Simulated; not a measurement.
Reactions of CH₅B₂FO, SMILES `BCB(O)F`.

Gas-phase electronic energies from the program, PBE0-D4/def2-TZVP geometries. CBS: MP2 limit from def2 TZ/QZ plus the TZ coupled-cluster correction, frozen cores. This one scheme is used for every species. For As, Ge outer-core shells are correlated without core-valence functions, which leaves a few kJ/mol of doubt a bond. Scalar relativity is left out up to krypton. One conformer a species, not always the lowest.

Order these by ΔE at CCSD(T)/CBS, lowest first. (Estimate.)
A. `BCB(O)F` + H–F → `OB(F)CF` + BH₃
B. `BCB(O)F` + `F[SiH2]N[SiH3]` → `BN([SiH3])[SiH2]F` + `CB(O)F`
C. `BCB(O)F` + CH₄ → `BCB(C)O` + H–F
D. `BCB(O)F` + CH₄ → `BCB(C)F` + H₂O
E. `BCB(O)F` + `[SiH3]S` → `OB(F)S[SiH3]` + `BC`
F. `BCB(O)F` + `OC[AsH2]` → `B[AsH]CO` + `CB(O)F`
G. `BCB(O)F` + `[NH2][GeH3]` → `OB(F)[NH][GeH3]` + `BC`
H. `BCB(O)F` + dimethylamine → `CN(C)B(O)F` + `BC`

B (-111.7 kJ/mol), G (-96.3 kJ/mol), H (-85.4 kJ/mol), E (-43.6 kJ/mol), F (-20.3 kJ/mol), A (+121.6 kJ/mol), D (+132.1 kJ/mol), C (+142.0 kJ/mol).

Largest T1 diagnostic: 0.013, for `B[AsH]CO`.

Wall-clock times of runs on species here: PBE0-D4/def2-TZVP vibrational analysis (16 runs), 0.8 s to 2.8 min each. They ran on 2 to 4 threads of various AMD EPYC, Arm Neoverse and Intel Xeon processors (where recorded), plus one NVIDIA H100 GPU for 2 of the runs. Some shared hosts and GPUs; development build.
